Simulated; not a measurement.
A nudged elastic band was laid between two geometries of F2H2O2Si (7 atoms, charge 0, multiplicity 1).

Theory: RKS PBE-D4/def2-SVP.

```yaml
movable_images: 7
climbing_image: yes
spring: 5.0 eV/Å²
optimiser: quadratic models (default)
start_path: through a guess of the saddle point
force_threshold: 0.03 eV/Å
iteration_limit: 60
end_points: relaxed
```

Initial state:

```xyz
7
Properties=species:S:1:pos:R:3
Si -0.154 0.067 0.318
O 1.272 0.056 -0.513
O -1.196 -1.001 -0.367
H -1.078 -1.138 -1.323
F -0.750 1.577 0.354
F 0.023 -0.353 1.869
H 1.883 0.792 -0.337
```

Final state:

```xyz
7
Properties=species:S:1:pos:R:3
Si -0.619 0.009 0.553
O 0.966 -0.260 -0.565
O -1.642 -0.811 -0.264
H 0.491 -0.765 -1.272
F -0.476 1.634 0.529
F 0.023 -0.395 1.985
H 1.258 0.588 -0.966
```

(1) Which bonds break or form, and what moves?

(2) Give the energies along the band, and the barrier.

(3) What is the geometry of the highest image?

(4) What are the harmonic wavenumbers there?

## Answers

(1) Bonds broken: O3–H4. Bonds formed: O2–H4.

(2) It converged. The highest image is number 6 of 0 to 8, 2.02 eV above the first end and 0.06 eV above the last; the last end lies 1.96 eV above the first. A vibrational analysis at the climbing image gives one clearly imaginary mode, 529i cm⁻¹: a first-order saddle point. The orbitals stay closed-shell, which can raise the energy where a bond breaks towards radicals; this wasn't checked here.

```tsv
image	path coordinate (Å)	energy (eV)	O3–H4 (Å)	O2–H4 (Å)
0	0.00	0.00	0.97	2.76
1	0.38	0.02	0.97	2.68
2	0.77	0.05	0.97	2.67
3	1.15	0.14	0.98	2.41
4	1.53	0.50	1.00	1.93
5	1.92	1.40	1.16	1.46
6	2.30	2.02	1.59	1.10
7	2.61	1.98	1.99	1.01
8	2.91	1.96	2.36	0.99
```

(3) 
```xyz
7
Properties=species:S:1:pos:R:3
Si -0.512 0.046 0.526
O 1.016 -0.252 -0.538
O -1.309 -0.838 -0.500
H 0.176 -0.739 -1.046
F -0.593 1.663 0.595
F -0.100 -0.401 2.020
H 1.323 0.521 -1.057
```

(4) 529i, 179, 281, 291, 340, 462, 485, 713, 780, 864, 952, 1209, 1346, 2250, 3658 cm⁻¹.

Time of the run: 39 s on 2 threads of AMD EPYC 9R45 96-Core Processor (Zen 5) (shared host), peak memory 0.19 GiB.
